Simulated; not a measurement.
(1) Predict a relaxed structure of Ag(CO)(OMe) (C₂H₃AgO₂), charge 0, singlet, at B3LYP-D4/def2-SVP.

Answers

(1) 
```xyz
8

Ag    0.376   -0.419   -1.170
C     0.630   -1.827   -2.539
O     0.755   -2.667   -3.289
O     0.157    1.034    0.132
C    -0.362    0.970    1.419
H    -1.426    0.643    1.458
H    -0.330    1.975    1.891
H     0.200    0.291    2.098
```
Point group Cs (tolerance 0.1 Å). The metal has 2 neighbours: C 1.98 Å, O 1.96 Å. This is one stationary point.

In the def2 sets Ag takes a core potential; there is no spin–orbit coupling.

Timing: the B3LYP-D4/def2-SVP relaxation behind this (8 atoms in its input) took 26 s on 4 threads of Arm Neoverse V2. The host was shared with other jobs. The program was a development build.
